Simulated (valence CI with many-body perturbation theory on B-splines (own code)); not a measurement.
# Hs⁵⁺: calculated level list

Method: configuration interaction combined with many-body perturbation theory (CI+MBPT): three valence electrons over a frozen Dirac-Fock core [Rn] 5f14, radial functions for each j: 7 s, 7 p, 8 d, 6 f, 4 g, 1 h, with the one-electron correlation potential Σ1 (screened to all orders), the two-electron term Σ2, the three-electron term Σ3, Breit, model QED; selected single and double excitations, second order for the rest, scaled by the run's own slope (own B-spline code, finite nucleus).

No measured levels were compared; by estimate terms of the open shell hold to 2 to 4 % of their energy, and close levels can change places; different configurations can be misplaced against each other by 1,000 to 8,000 cm⁻¹. The list stops below the first excitations out of the core.

Levels 91 to 96 of 96, with energies above the lowest level, (6d3/2^3) J=3/2. "Leading %" is the weight of the configuration and term that name the level; weights of strongly mixed levels are sums over their largest components and can fall short. In the jj column 3d3/2^4 stands for four electrons in 3d with j = 3/2. Lifetimes count E1, E2, E3, M1 and M2 decay at the calculated energies, and are blank where another channel may lead or the interval is too uncertain; long ones can be off by a factor of two.

| No. | Configuration | Term | J | E (cm⁻¹) | Leading % | Lifetime | Second component | g | Leading jj |
| --- | --- | --- | --- | --- | --- | --- | --- | --- | --- |
| 91 | 6d7s7p | ⁴P° | 1/2 | 228210 | 72 | 164 ps | 15 % 6d7s7p ⁴D° | 2.033 | 6d3/2 7s 7p3/2 (92 %) |
| 92 | 6d²7p | ²D° | 5/2 | 230050 | 25 | 150 ps | 15 % 6d7s7p ⁴P° | 1.239 | 6d5/2^2 7p3/2 (57 %) |
| 93 | 6d7s7p | ⁴F° | 7/2 | 230750 | 39 | 144 ps | 26 % 6d7s7p ⁴D° | 1.263 | 6d3/2 7s 7p3/2 (70 %) |
| 94 | 7s²7p | ²P° | 1/2 | 236870 | 52 | 208 ps | 17 % 6d7s7p ²P° | 0.919 | 7s^2 7p1/2 (52 %) |
| 95 | 6d7s7p | ²D° | 3/2 | 239420 | 61 | 65.2 ps | 16 % 6d7s7p ⁴P° | 0.967 | 6d3/2 7s 7p3/2 (70 %) |
| 96 | 6d²7p | ²P° | 3/2 | 241420 | 64 | 134 ps | 7 % 6d²7p ²D° | 1.318 | 6d5/2^2 7p3/2 (77 %) |

The calculation behind this took 1.7 min on one thread of Intel Xeon at 2.3 GHz. The host was shared with other jobs, which can slow a run.
